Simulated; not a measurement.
A set of 12 reactions (ligand exchange), with CCSD(T)/CBS values in kJ/mol:

```
                                                              reaction      ΔE
     `[SiH3][Sb]([SiH3])[Cl]` + `CCO` → `CC[O][Sb]([SiH3])[Cl]` + SiH₄    16.0
               `[NH2][GeH]([OH])[F]` + H–F → `[OH][GeH]([F])[F]` + NH₃   -45.3
 `O[SiH2]S[SiH3]` + `O[Si](O)(O)S` → `O[SiH2]S[Si](O)(O)O` + `[SiH3]S`    -4.5
          `[NH2][Al]([NH2])[NH2]` + HBr → `[NH2][Al]([NH2])[Br]` + NH₃   -90.4
`OC(F)=C=N[SiH3]` + `[OH][Ge][OH]` → `[OH][Ge][O][SiH3]` + `N=C=C(O)F`   -58.5
                               `CS[SiH2]O` + `BO` → `BO[SiH2]SC` + H₂O     5.6
       `BC/N=C/[SeH]` + `C[SiH](O)Br` → `BO[SiH](C)Br` + `C/N=C/[SeH]`  -135.8
    `[NH]=[W](=[NH])([OH])[F]` + H–F → `[NH]=[W](=[NH])([F])[F]` + H₂O   -22.0
                       `O[SiH2]P[SiH3]` + H–F → `F[SiH2]P[SiH3]` + H₂O   -38.4
                   `C[O][In]([F])[F]` + HI → `[F][In]([F])[I]` + CH₃OH  -130.1
             `C[SiH](O)P` + `O[SiH](O)O` → `C[SiH](O)O[SiH](O)O` + PH₃  -118.8
        `O=C[SiH2][SiH2][SiH3]` + HCl → `O=C[SiH2]Cl` + `[SiH3][SiH3]`   -81.6
```

Gas-phase electronic energies from the program, PBE0-D4/def2-TZVP geometries. CCSD(T)/CBS adds triple-zeta CCSD(T) − MP2 to the extrapolated MP2 energy (def2 sets, frozen cores). This one scheme is used for every species. Double bonds are as drawn, so ΔE can hold a change between cis and trans. DFT in def2-TZVPP. B3LYP here is the variant with VWN-RPA as its local correlation; programs differ in this. Elements past krypton have def2 core potentials. For Br, Ge, I, In, Sb, Se, W outer-core shells are correlated without core-valence functions, which leaves a few kJ/mol of doubt a bond. Scalar relativity is left out up to krypton. Each species was taken in one conformer, which may not be the lowest.

Give the mean, mean absolute and largest difference (level minus CCSD(T)/CBS, kJ/mol) for: PBE-D4, r2SCAN-D4, PBE0-D4, B3LYP-D4, ωB97X-V, ωB97M-V, B2PLYP, r2SCAN, HF/def2-TZVPP, MP2/def2-TZVPP, CCSD(T)/def2-TZVPP, HF/def2-QZVPP, SCS-MP2/def2-QZVPP, MP2/CBS(def2). (Best estimate.)

The program gave:
```json
{"level": "PBE-D4", "mean": "4.5", "mean absolute": "7.0", "largest": "20.4"}
{"level": "r2SCAN-D4", "mean": "-0.7", "mean absolute": "3.5", "largest": "-11.8"}
{"level": "PBE0-D4", "mean": "2.9", "mean absolute": "6.1", "largest": "14.5"}
{"level": "B3LYP-D4", "mean": "-1.5", "mean absolute": "3.6", "largest": "-9.0"}
{"level": "ωB97X-V", "mean": "-1.0", "mean absolute": "2.8", "largest": "-9.8"}
{"level": "ωB97M-V", "mean": "-1.2", "mean absolute": "2.8", "largest": "-8.1"}
{"level": "B2PLYP", "mean": "-1.8", "mean absolute": "4.4", "largest": "-10.8"}
{"level": "r2SCAN", "mean": "-0.7", "mean absolute": "3.7", "largest": "-12.6"}
{"level": "HF/def2-TZVPP", "mean": "-8.6", "mean absolute": "11.3", "largest": "-26.4"}
{"level": "MP2/def2-TZVPP", "mean": "0.0", "mean absolute": "2.3", "largest": "-5.7"}
{"level": "CCSD(T)/def2-TZVPP", "mean": "0.3", "mean absolute": "2.6", "largest": "8.3"}
{"level": "HF/def2-QZVPP", "mean": "-9.6", "mean absolute": "11.7", "largest": "-27.7"}
{"level": "SCS-MP2/def2-QZVPP", "mean": "-2.2", "mean absolute": "3.3", "largest": "-11.5"}
{"level": "MP2/CBS(def2)", "mean": "-0.3", "mean absolute": "2.8", "largest": "-8.2"}
```

The largest T1 diagnostic in the set is 0.020, for `[NH]=[W](=[NH])([OH])[F]` (customary mark 0.02).

CCSD(T)/CBS is a level of theory with its own doubt, and the functionals carry their triple-zeta basis error, so these figures describe this set and don't rank the functionals.

Wall times of runs on species here (2 to 15 atoms): PBE-D4/def2-TZVPP single point (43 runs), 0.2 to 4.7 s each on 2 to 4 threads, plus one NVIDIA H100 GPU for 3 of the runs; B3LYP-D4/def2-TZVPP single point (43 runs), 0.25 to 9.5 s each on 2 to 4 threads, plus one NVIDIA H100 GPU for 3 of the runs; B97M-V/def2-TZVPP single point (32 runs), 0.45 to 19 s each on 2 to 4 threads, plus one NVIDIA H100 GPU for one of the runs; CCSD(T)/def2-QZVPP single point (10 runs), 0.75 to 87 s each on 2 threads; PBE0-D4/def2-TZVP relaxation (43 runs), 0.65 s to 2.4 min each on 2 to 4 threads, plus one NVIDIA H100 GPU for 3 of the runs; PBE0-D4/def2-TZVP vibrational analysis (32 runs), 0.8 s to 3.7 min each on 2 to 4 threads, plus one NVIDIA H100 GPU for one of the runs. They ran on various AMD EPYC, Arm Neoverse and Intel Xeon processors (where recorded). Some hosts and some GPUs were shared, and the program was a development build.
